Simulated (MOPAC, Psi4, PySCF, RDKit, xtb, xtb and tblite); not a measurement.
Internal rotation in C₁₀H₁₆S, SMILES C(C)(CCc1cccs1)(C)C. Scanned: dihedral C5–C6–C7–S11; all other coordinates were relaxed at GFN2-xTB. Points at φ and −φ are mirror images.

Geometry of the scan point at 100° (Å):
```
27

C      2.0962     1.3174    -0.8877
C      1.7797     0.1288     0.0226
C      2.5863     0.2700     1.3184
C      2.1864    -1.1723    -0.6726
C      0.2886     0.1082     0.4021
C     -0.6924    -0.0294    -0.7705
C     -2.0965    -0.0268    -0.2701
C     -2.7900    -1.0412     0.3125
C     -4.0995    -0.6741     0.6992
C     -4.3859     0.6177     0.4057
S     -3.0607     1.4124    -0.3502
H      3.1702     1.3934    -1.0433
H      1.7494     2.2461    -0.4398
H      1.6247     1.2048    -1.8605
H      2.3250     1.1913     1.8343
H      3.6525     0.2893     1.1042
H      2.3877    -0.5646     1.9873
H      1.9145    -2.0329    -0.0653
H      1.7059    -1.2667    -1.6430
H      3.2628    -1.1918    -0.8291
H      0.1147    -0.7207     1.0925
H      0.0534     1.0327     0.9359
H     -0.5584     0.7976    -1.4676
H     -0.5069    -0.9671    -1.2982
H     -2.3823    -2.0262     0.4576
H     -4.7932    -1.3462     1.1722
H     -5.2929     1.1609     0.5818
```

Computed with: GFN2-xTB (xtb and tblite); MMFF94 // GFN2-xTB (RDKit); B3LYP/def2-SVP // GFN2-xTB (Psi4); B3LYP-D3(BJ)/def2-SVP // GFN2-xTB (Psi4); PBE/def2-SVP // GFN2-xTB (Psi4); PBE-D3(BJ)/def2-SVP // GFN2-xTB (Psi4); UFF // GFN2-xTB (RDKit); AM1, restricted, heats of formation // GFN2-xTB (MOPAC); PM6, restricted, heats of formation // GFN2-xTB (MOPAC); GFN1-xTB // GFN2-xTB (xtb); RKS-B3LYP/6-31G* = restricted B3LYP/6-31G*, spherical d, density fitting // GFN2-xTB in PySCF; RKS-LDA (SVWN5)/6-31G* = restricted LDA (SVWN5)/6-31G*, spherical d, density fitting // GFN2-xTB (PySCF); RKS-B3LYP/3-21G = restricted B3LYP/3-21G, density fitting // GFN2-xTB (PySCF); RHF/LANL2DZ = restricted Hartree-Fock/LANL2DZ, with its core potentials past Ne // GFN2-xTB (PySCF).

Least-squares fit of E(φ) = a0 + Σ (a_n cos nφ + b_n sin nφ), n = 1 to 4, to the 18 scan points, in kcal/mol above the lowest point of each profile (levels whose profile four harmonics don't fit are not listed):

```json
[
 {"method": "GFN2-xTB", "a0": "0.57", "a1": "-0.28", "b1": "0.00", "a2": "0.45", "b2": "0.00", "a3": "0.18", "b3": "0.00", "a4": "-0.04", "b4": "0.00", "rms of fit": "0.01"},
 {"method": "MMFF94", "a0": "1.61", "a1": "1.30", "b1": "0.00", "a2": "1.56", "b2": "0.00", "a3": "0.20", "b3": "0.00", "a4": "-0.07", "b4": "0.00", "rms of fit": "0.03"},
 {"method": "B3LYP/def2-SVP", "a0": "0.47", "a1": "0.10", "b1": "0.00", "a2": "0.37", "b2": "0.00", "a3": "0.32", "b3": "0.00", "a4": "-0.01", "b4": "0.00", "rms of fit": "0.03"},
 {"method": "B3LYP-D3(BJ)/def2-SVP", "a0": "0.51", "a1": "-0.07", "b1": "0.00", "a2": "0.34", "b2": "0.00", "a3": "0.34", "b3": "0.00", "a4": "-0.02", "b4": "0.00", "rms of fit": "0.03"},
 {"method": "PBE/def2-SVP", "a0": "0.40", "a1": "-0.04", "b1": "0.00", "a2": "0.28", "b2": "0.00", "a3": "0.27", "b3": "0.00", "a4": "-0.01", "b4": "0.00", "rms of fit": "0.03"},
 {"method": "PBE-D3(BJ)/def2-SVP", "a0": "0.44", "a1": "-0.11", "b1": "0.00", "a2": "0.28", "b2": "0.00", "a3": "0.28", "b3": "0.00", "a4": "-0.02", "b4": "0.00", "rms of fit": "0.03"},
 {"method": "UFF", "a0": "1.57", "a1": "0.11", "b1": "0.00", "a2": "1.54", "b2": "0.00", "a3": "-0.20", "b3": "0.00", "a4": "-0.03", "b4": "0.00", "rms of fit": "0.02"},
 {"method": "AM1", "a0": "0.24", "a1": "0.01", "b1": "0.00", "a2": "0.15", "b2": "0.00", "a3": "-0.10", "b3": "0.00", "a4": "0.03", "b4": "0.00", "rms of fit": "0.02"},
 {"method": "PM6", "a0": "0.22", "a1": "0.14", "b1": "0.00", "a2": "0.21", "b2": "0.00", "a3": "0.04", "b3": "0.00", "a4": "-0.04", "b4": "0.00", "rms of fit": "0.01"},
 {"method": "GFN1-xTB", "a0": "0.50", "a1": "-0.29", "b1": "0.00", "a2": "0.42", "b2": "0.00", "a3": "0.10", "b3": "0.00", "a4": "-0.01", "b4": "0.00", "rms of fit": "0.01"},
 {"method": "RKS-B3LYP/6-31G*", "a0": "0.49", "a1": "0.18", "b1": "0.00", "a2": "0.44", "b2": "0.00", "a3": "0.34", "b3": "0.00", "a4": "0.03", "b4": "0.00", "rms of fit": "0.04"},
 {"method": "RKS-LDA (SVWN5)/6-31G*", "a0": "0.40", "a1": "-0.22", "b1": "0.00", "a2": "0.01", "b2": "0.00", "a3": "0.29", "b3": "0.00", "a4": "0.03", "b4": "0.00", "rms of fit": "0.04"},
 {"method": "RKS-B3LYP/3-21G", "a0": "0.71", "a1": "-0.01", "b1": "0.00", "a2": "0.52", "b2": "0.00", "a3": "0.46", "b3": "0.00", "a4": "-0.01", "b4": "0.00", "rms of fit": "0.03"},
 {"method": "RHF/LANL2DZ", "a0": "0.71", "a1": "0.49", "b1": "0.00", "a2": "0.54", "b2": "0.00", "a3": "0.59", "b3": "0.00", "a4": "-0.03", "b4": "0.00", "rms of fit": "0.03"}
]
```
